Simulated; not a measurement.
Values are calculated unless marked as measured or tabulated.
Problem. These are the eigenvalues of the occupied orbitals of an atom or ion with whole-number occupations (hartree). Level of theory: Dirac Kohn-Sham, SOGGA, spin-unpolarised, spherical densities, finite nucleus; Fermi nuclear charge, rms radius of each element as measured or else 0.836 A^(1/3) + 0.57 fm (a radial shooting solver on a logarithmic mesh with Libxc functionals).

orbital  eigenvalue
1s1/2     -3515.167
2s1/2     -637.1435
2p1/2     -613.1305
2p3/2     -517.6446
3s1/2     -155.8027
3p1/2     -144.8404
3p3/2     -123.3165
3d3/2     -105.3255
3d5/2     -100.7972
4s1/2     -37.05296
4p1/2     -32.22862
4p3/2     -26.84950
4d3/2     -18.99362
4d5/2     -17.99013
4f5/2      -7.74857
4f7/2      -7.50969
5s1/2      -7.29428
5p1/2      -5.56091
5p3/2      -4.45101
5d3/2      -1.96369
5d5/2      -1.81409
6s1/2      -1.02490
6p1/2      -0.60861
6p3/2      -0.47133
5f5/2      -0.01513

Which element is it, and in what charge state? The configuration may be excited. Open shells, if any, fill j = l - 1/2 first.

Solution. Z = 85, astatine, charge 0: At in [Xe] 4f14 5d9 6s2 6p5 5f1. The list shows which subshells hold electrons but not how many an open one holds; the 1s level, -3515.2 hartree, gives Z - s = 83.8 by -(Z - s)^2/2, which with screening and relativity narrows Z to a few neighbours, and the depths of the outer levels then fix element, charge and occupations together.

Timing: the calculation behind this took 0.36 s on one thread (processor not recorded).
